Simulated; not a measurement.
Results of a calculation; reference values are marked as such.
Species: the zinc ion Zn+. Configuration: [Ar] 3d10 4s1.

Level of theory: Dirac Kohn-Sham, AM05, spin-unpolarised, spherical densities, finite nucleus; Fermi nuclear charge, rms radius 3.9283 fm (a radial shooting solver on a logarithmic mesh with Libxc functionals).

Energy parts (hartree):
total: -1793.17343
kinetic: 1825.89891
electron-nucleus: -4318.77101
Hartree: 768.48056
exchange-correlation: -68.78189

Orbitals (lengths in bohr, moments of r in powers of bohr; r(max) is where P^2 peaks; r(90%) holds 90 % of the orbital's charge):
| orbital | occ. | eigenvalue (hartree) | r(max) | r(90%) | <r^4> |
|---|---|---|---|---|---|
| 1s1/2 | 2 | -349.6922 | 0.03295 | 0.0900 | 0.00002996 |
| 2s1/2 | 2 | -42.82714 | 0.1896 | 0.351 | 0.006358 |
| 2p1/2 | 2 | -37.78408 | 0.1502 | 0.321 | 0.004528 |
| 2p3/2 | 4 | -36.90903 | 0.1530 | 0.326 | 0.004796 |
| 3s1/2 | 2 | -5.08255 | 0.5889 | 1.02 | 0.4741 |
| 3p1/2 | 2 | -3.48660 | 0.5872 | 1.09 | 0.6214 |
| 3p3/2 | 4 | -3.37402 | 0.5955 | 1.11 | 0.6615 |
| 3d3/2 | 4 | -0.73586 | 0.5635 | 1.57 | 3.229 |
| 3d5/2 | 6 | -0.72263 | 0.5665 | 1.58 | 3.358 |
| 4s1/2 | 1 | -0.51227 | 1.983 | 3.61 | 72.11 |
| 4p1/2 | 0 | -0.28541 | 2.511 | 4.80 | 223.0 |
| 4p3/2 | 0 | -0.28076 | 2.548 | 4.86 | 234.3 |

The highest occupied level is 4s1/2 at -13.940 eV. The electron density at the nucleus is 2.497e+04 e/bohr^3. Summed over all electrons, <r^2> = 22.46 bohr^2, which gives a Langevin (diamagnetic) susceptibility term of -17.8 x 10^-6 cm^3/mol.

Timing: the calculation behind this took 0.16 s of wall time on one thread (processor not recorded).
